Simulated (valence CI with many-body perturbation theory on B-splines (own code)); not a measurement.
Energy levels of Og LXXXVI

Level of theory: configuration interaction combined with many-body perturbation theory (CI+MBPT): five valence electrons over a frozen Dirac-Fock core [Ar] 3d10, radial functions for each j: 9 s, 9 p, 8 d, 6 f, 3 g, 1 h, with the one-electron correlation potential Σ1, the two-electron term Σ2, the three-electron term Σ3, Breit, model QED; selected CI, second order for the rest (own B-spline code, finite nucleus).

No measured spectrum was set against this ion. As an estimate, large intervals hold to a few tenths of a per cent, small ones and those within an open d or f shell to about a per cent. Among the levels kept, up to 640 cm⁻¹ of a level comes from second order outside the variational space, and about a tenth of that is noise between levels of different J, which matters for small intervals. The start configuration was taken from a lighter ion of the sequence.

Levels 46 to 64 of 64, with energies above the lowest level, (4s^2 4p1/2^2 4p3/2) J=3/2. "Leading %" is the weight of the configuration and term that name the level; weights of strongly mixed levels are sums over their largest components and can fall short. In the jj column 3d3/2^4 stands for four electrons in 3d with j = 3/2. Lifetimes count E1, E2, E3, M1 and M2 decay at the calculated energies, and are blank where another channel may lead or the interval is too uncertain; long ones can be off by a factor of two.

```tsv
No.	Configuration	Term	J	E (eV)	Leading %	Second component	Leading jj	Lifetime
46	4s²4p4d²	⁴G°	7/2	2172.7	40	13 % 4s²4p4d² ²G°	4s^2 4p1/2 4d3/2 4d5/2 (79 %)	659 fs
47	4s²4p4d²	²H°	9/2	2175.9	41	19 % 4s²4p²4f ²H°	4s^2 4p1/2 4d3/2 4d5/2 (70 %)	1.88 ps
48	4s²4p4d²	⁴F°	5/2	2176.3	18	16 % 4s²4p4d² ⁴G°	4s^2 4p1/2 4d3/2 4d5/2 (82 %)	232 fs
49	4s4p²4d²	⁴F	5/2	2182.2	22	11 % 4s4p²4d² ²F	4s 4p1/2^2 4d3/2^2 (99 %)	2.50 ps
50	4s²4p4d²	⁴D°	3/2	2183.0	39	17 % 4s²4p4d² ²D°	4s^2 4p1/2 4d3/2 4d5/2 (93 %)	240 fs
51	4s²4p4d²	⁴P°	1/2	2186.3	49	28 % 4s²4p4d² ⁴D°	4s^2 4p1/2 4d3/2 4d5/2 (99 %)	281 fs
52	4s4p²4d²	⁴P	1/2	2196.6	42	17 % 4s4p²4d² ²P	4s 4p1/2^2 4d3/2^2 (99 %)	1.27 ps
53	4s²4p²5s	⁴P	1/2	2198.6	45	33 % 4s²4p²5s ²S	4s^2 4p1/2^2 5s (99 %)	8.42 fs
54	4s²4p²4f	²G°	7/2	2198.8	49	29 % 4s²4p²4f ⁴G°	4s^2 4p1/2 4p3/2 4f5/2 (82 %)	270 fs
55	4s²4p²4f	⁴G°	5/2	2199.1	39	20 % 4s²4p²4f ²D°	4s^2 4p1/2 4p3/2 4f5/2 (82 %)	300 fs
56	4s²4p²4f	⁴F°	3/2	2201.2	70	13 % 4s²4p²4f ²D°	4s^2 4p1/2 4p3/2 4f5/2 (96 %)	338 fs
57	4s²4p²4f	²F°	7/2	2202.0	19	13 % 4s²4p4d² ²F°	4s^2 4p1/2 4p3/2 4f5/2 (54 %)	19.6 fs
58	4s²4p²4f	²F°	5/2	2204.6	38	8 % 4s²4p²4f ⁴F°	4s^2 4p1/2 4p3/2 4f5/2 (66 %)	28.8 fs
59	4s²4p²4f	²D°	3/2	2216.8	45	21 % 4s²4p²4f ⁴D°	4s^2 4p1/2 4p3/2 4f5/2 (81 %)	50.9 fs
60	4s²4p²4f	²H°	9/2	2218.9	39	15 % 4s²4p4d² ²H°	4s^2 4p1/2 4p3/2 4f5/2 (69 %)	189 fs
61	4s²4p²4f	²P°	1/2	2222.3	65	34 % 4s²4p²4f ⁴D°	4s^2 4p1/2 4p3/2 4f5/2 (99 %)	446 fs
62	4s²4p²4f	²F°	5/2	2223.7	17	13 % 4s²4p4d² ⁴F°	4s^2 4p1/2 4d3/2 4d5/2 (62 %)	13.2 fs
63	4s²4p4d²	²P°	3/2	2226.0	23	14 % 4s²4p4d² ⁴S°	4s^2 4p1/2 4d3/2 4d5/2 (80 %)	10.9 fs
64	4s²4p4d²	²F°	7/2	2235.8	22	16 % 4s²4p4d² ²G°	4s^2 4p1/2 4d3/2 4d5/2 (53 %)	17.6 fs
```

Where two levels of one J and parity lie close, their mixing, g and order are uncertain.

Run time: the run behind this needed 6.9 min of wall time on one thread of Arm Neoverse N1. The host was shared with other jobs, which can slow a run.
